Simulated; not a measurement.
H3AlGeO, SMILES `[OH][Ge][AlH2]` (charge 0, multiplicity 3).

Cartesian coordinates (Å):
SMILES: [OH][Ge][AlH2]
```xyz
6

O      2.0658    -0.3957     0.0475
Ge     0.8265     0.9156    -0.0141
Al    -1.4861     0.0353     0.0846
H      2.8867    -0.2112    -0.4219
H     -1.7202    -1.5198     0.1956
H     -2.5727     1.1757     0.1084
```
Charge 0, spin multiplicity 3.

Question: Give the CASSCF energy and the corrected energy for frozen-core SC-NEVPT2@CASSCF(2e,2o)/cc-pVTZ // B3LYP-D3(BJ)/def2-TZVP run with an electronic-structure code.

Answer: 
A triplet in a (2e,2o) active space is a single configuration with both orbitals singly occupied, so CASSCF here equals ROHF. The CASSCF energy is -2393.9479 Ha and the corrected energy is -2394.4290 Ha.
